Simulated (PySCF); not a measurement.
## PAt from Hartree–Fock to correlated methods

State: ³Σ⁻ (triplet), unpaired electrons π ↑↑. Set-up: basis P def2-SVP, At def2-SVP with ECP60; scalar-relativistic core potentials; PySCF 2.14. De refers to P + At in their high-spin ground configurations, without counterpoise correction. The functionals are run spin-unrestricted. A positive dipole means P(−)At(+).

| Level | Re (Å) | ωe (cm⁻¹) | De (eV) | μ (D) | CPU s a point (SCF and correlation, without the integrals) |
| --- | --- | --- | --- | --- | --- |
| UHF | 2.547 | 311 | 0.61 | -0.48 | 0.076 |
| UHF-MP2 | 2.535 | 327 | 1.51 | n/a | 0.13 |
| UHF-SCS-MP2 | 2.545 | 327 | 1.45 | n/a | n/a |
| UHF-CCSD | 2.554 | 306 | 1.43 | n/a | n/a |
| UHF-CCSD(T) | 2.556 | 306 | 1.54 | n/a | 2.2 |
| PBE | 2.516 | 329 | 2.46 | 0.60 | 0.5 |
| PBEsol | 2.497 | 339 | 2.68 | 0.63 | 0.36 |
| BP86 | 2.523 | 326 | 2.46 | 0.54 | 0.36 |
| r²SCAN | 2.508 | 334 | 2.21 | 0.51 | 0.71 |
| PBE0 | 2.498 | 339 | 2.19 | 0.38 | 0.74 |
| B2PLYP | 2.525 | 326 | 1.95 | -0.08 | 0.47 |

The bond length runs from 2.497 Å (PBEsol) to 2.556 Å (UHF-CCSD(T)). De spans 0.61 eV (UHF, mean field) to 2.68 eV (PBEsol, GGA). Correlation at CCSD(T) changes the Hartree–Fock bond energy by +0.93 eV; the triples alone change it by +0.11 eV.

Correlated steps freeze 9 core orbitals. Correlated levels converge slowly with the basis: in double zeta they bind strong bonds too weakly, by up to about 1 eV, and carry superposition errors of some tenths. These are scalar-relativistic numbers at best; spin–orbit coupling would shift them, the dissociation energy most. B2PLYP dipoles, levels and charges come from its SCF part alone. The state is the lowest determinant that a PBE0 search found; another state may lie lower at other levels.

The whole job (state search and all levels along the bond) took about 1.4 min on 1 thread of Arm Neoverse V2 (shared host), peak memory 0.49 GiB.
